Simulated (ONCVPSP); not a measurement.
berkelium: ONCV pseudisation with PBE, scalar-relativistic reference atom.

```json
{
 "Element": "Bk",
 "Generator": "ONCVPSP 4.0.1",
 "Type": "optimised norm-conserving Vanderbilt (ONCV)",
 "Functional": "PBE",
 "Relativity": "scalar-relativistic",
 "Frozen core": "[Xe] 4f14 5d10",
 "Valence charge": "19",
 "Reference configuration": "5f9 6s2 6p6 7s1 7p1",
 "Partial waves": "6s+7s: rc 2.55 bohr, ncon 3, nbas 7, qcut 4.9 1/bohr, 3 projectors, debl 2.6 Ha; 6p+7p: rc 2.80 bohr, ncon 4, nbas 7, qcut 6.3 1/bohr, 2 projectors; d scattering state at 0.06 Ha: rc 2.15 bohr, ncon 3, nbas 8, qcut 4 1/bohr, 1 projector; 5f: rc 1.45 bohr, ncon 4, nbas 9, qcut 13.1 1/bohr, 2 projectors, debl 2.5 Ha",
 "Local potential": "polynomial inside 1.40 bohr (lpopt 5, dvloc0 0 Ha)",
 "Core correction": "Teter function, fcfact 5.75, rcfact 2.06"
}
```

In the d channel the program set the typed energies aside and used 0.050 Ha.

Problem. Estimate the cutoffs (Ha) at which the residual kinetic energy of the hardest occupied pseudo-wave falls to 1 and 0.1 mHa per electron.

Solution. 60 Ha and 68 Ha.

Problem. What does a ghost test show?

Solution. No bound ghost flagged; GHOST(+) flagged for s at 59.4 eV, p at 75.5 eV.

Problem. Which valence shell sets the plane-wave cutoff?

Solution. 5f: 60 Ha for 1 mHa per electron, against 6 Ha for 7s.

Problem. Tests: 5f9 6s2 6p6 7s2 7p0; 5f9 6s2 6p6 7s1 7p0; 5f9 6s2 6p6 7s0 7p0; 5f9 6s2 6p6 6d1 7s0 7p0. Which has the largest error in its energy relative to the reference configuration, and how large is it?

Solution. 5f9 6s2 6p6 7s0 7p0, with -83 meV (all-electron minus pseudo) on +15.51 eV.

Cost: the ONCVPSP run behind this took 7.2 s of wall time on one thread (processor not recorded).
